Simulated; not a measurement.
Eu2+, configuration [Xe] 4f7.

Calculated with a radial shooting solver on a logarithmic mesh with Libxc functionals: Dirac Kohn-Sham, LDA (Slater exchange, Perdew-Wang correlation), spin-unpolarised, spherical densities, point nucleus; open shells fill j = l - 1/2 first.

Energy parts (hartree):
part                       energy
total                 -10844.1836
kinetic                11790.0185
electron-nucleus      -26590.5173
Hartree                 4191.7673
exchange-correlation    -235.4521

Orbitals (lengths in bohr, moments of r in powers of bohr; r(90%) holds 90 % of the orbital's charge):
| orbital | occ. | eigenvalue (hartree) | r(90%) | <r> | <1/r> | small-component weight |
|---|---|---|---|---|---|---|
| 1s1/2 | 2 | -1774.585 | 0.0404 | 0.02233 | 70.19 | 5.49e-02 |
| 2s1/2 | 2 | -291.7081 | 0.147 | 0.09465 | 16.71 | 1.21e-02 |
| 2p1/2 | 2 | -276.8682 | 0.130 | 0.07909 | 16.70 | 1.22e-02 |
| 2p3/2 | 4 | -253.0808 | 0.139 | 0.08583 | 14.82 | 1.13e-02 |
| 3s1/2 | 2 | -64.54186 | 0.366 | 0.2494 | 6.080 | 3.81e-03 |
| 3p1/2 | 2 | -58.12106 | 0.359 | 0.2390 | 5.998 | 3.75e-03 |
| 3p3/2 | 4 | -53.27435 | 0.377 | 0.2519 | 5.523 | 3.51e-03 |
| 3d3/2 | 4 | -42.12654 | 0.349 | 0.2237 | 5.402 | 3.39e-03 |
| 3d5/2 | 6 | -41.07086 | 0.355 | 0.2277 | 5.284 | 3.33e-03 |
| 4s1/2 | 2 | -13.18375 | 0.815 | 0.5664 | 2.540 | 1.21e-03 |
| 4p1/2 | 2 | -10.70504 | 0.844 | 0.5794 | 2.434 | 1.13e-03 |
| 4p3/2 | 4 | -9.63020 | 0.887 | 0.6091 | 2.271 | 1.05e-03 |
| 4d3/2 | 4 | -5.54401 | 0.977 | 0.6489 | 2.051 | 8.83e-04 |
| 4d5/2 | 6 | -5.35135 | 0.993 | 0.6595 | 2.011 | 8.60e-04 |
| 4f5/2 | 6 | -0.60990 | 1.67 | 0.9490 | 1.424 | 4.72e-04 |
| 4f7/2 | 1 | -0.58713 | 1.70 | 0.9658 | 1.404 | 4.62e-04 |
| 5s1/2 | 2 | -2.14322 | 1.99 | 1.379 | 0.9665 | 2.52e-04 |
| 5p1/2 | 2 | -1.47498 | 2.28 | 1.553 | 0.8487 | 1.98e-04 |
| 5p3/2 | 4 | -1.33225 | 2.42 | 1.648 | 0.7915 | 1.77e-04 |

The highest occupied level is 4f7/2 at -15.977 eV. The density falls to 0.001 e/bohr^3 at r = 3.49 bohr.

The calculation behind this took 0.12 s on one thread (processor not recorded).
